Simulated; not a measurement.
Reaction (formal exchange of groups at the Si–I bond): `[GeH3][S][SiH2]I` + `[SiH3]/C=C/Br` → `[SiH3][SiH2][S][GeH3]` + `Br/C=C/I`

Gas-phase electronic energies from the program, PBE0-D4/def2-TZVP geometries. CCSD(T)/CBS is the MP2 limit (def2-TZVPP, def2-QZVPP) plus CCSD(T) − MP2 in def2-TZVPP, frozen cores. Double bonds are as drawn, so ΔE can hold a change between cis and trans. Functionals use def2-TZVPP. def2 core potentials past Kr. For Br, Ge, I outer-core shells are correlated without core-valence functions, which leaves a few kJ/mol of doubt a bond. Scalar relativity is left out up to krypton. One conformer a species, not always the lowest.

`[GeH3][S][SiH2]I`:

Cartesian coordinates in Å:
```
Ge -1.071 1.359 0.206
S 1.106 0.907 -0.003
Si 0.930 -1.198 -0.176
I 3.166 -2.106 -0.481
H -1.147 2.882 0.344
H -1.819 0.876 -1.045
H -1.625 0.660 1.456
H 0.351 -1.800 1.049
H 0.110 -1.580 -1.351
```

`[SiH3]/C=C/Br`:

Z-matrix (Å, degrees):
```
Si
C 1 1.861
H 1 1.487 2 110.4
H 1 1.486 2 108.7 3 120.3
H 1 1.487 2 110.4 3 -119.4
C 2 1.324 1 121.1 3 -120.3
H 2 1.087 1 120.0 3 59.7
Br 6 1.886 2 124.0 1 -180.0
H 6 1.083 2 124.4 1 -0.0
```

`[SiH3][SiH2][S][GeH3]`:

Z-matrix (Å, degrees):
```
Si
Si 1 2.341
H 1 1.489 2 110.5
H 1 1.487 2 109.5 3 120.2
H 1 1.487 2 110.3 3 -120.0
S 2 2.141 1 111.8 3 -179.4
H 2 1.490 1 110.4 3 57.7
H 2 1.487 1 110.1 3 -62.3
Ge 6 2.226 2 99.3 1 -75.3
H 9 1.533 6 105.3 2 -176.8
H 9 1.536 6 110.3 2 63.7
H 9 1.536 6 109.4 2 -57.3
```

`Br/C=C/I`:

Cartesian coordinates in Å:
```
Br 0.528 -2.134 0.752
C -0.266 -0.619 -0.027
C 0.293 0.573 0.052
I -0.583 2.244 -0.806
H -1.200 -0.828 -0.530
H 1.228 0.765 0.560
```

```tsv
level	ΔE (kJ/mol)
ωB97X-V	133.2
MP2/def2-TZVPP	140.7
HF/def2-QZVPP	154.5
MP2/def2-QZVPP	144.4
```

What does CCSD(T)/CBS give? (Best estimate.)

The calculation gave: +136.1 kJ/mol. The listed levels differ from it by -2.9, 4.6, 18.4, 8.3 kJ/mol.

Largest T1 diagnostic among the species: 0.012.

In def2-TZVPP, CCSD(T) changes the Hartree–Fock value by −24.5 kJ/mol (the triples alone add −3.3 kJ/mol) and MP2 changes it by −13.6 kJ/mol. From PBE to PBE0 (25 % exact exchange), in def2-TZVPP and without D4, ΔE moves by +9.5 kJ/mol.

CCSD(T)/CBS has its own doubt, a few kJ/mol and more with outer-core shells, so smaller differences from it don't rank the levels.

Wall times of runs on species here (6 to 12 atoms): PBE0-D4/def2-TZVPP single point (4 runs), 1.6 to 5.5 s each; wB97X-V/def2-TZVPP single point (4 runs), 3.5 to 12 s each; PBE0-D4/def2-TZVP relaxation (4 runs), 11 to 32 s each; MP2/def2-QZVPP single point (4 runs), 9 to 35 s each; PBE0-D4/def2-TZVP vibrational analysis (2 runs), 63 to 76 s each; CCSD(T)/def2-TZVPP single point (4 runs), 49 s to 5 min each. They ran on 4 threads of various AMD EPYC, Arm Neoverse and Intel Xeon processors. The hosts were shared with other jobs. The program was a development build.
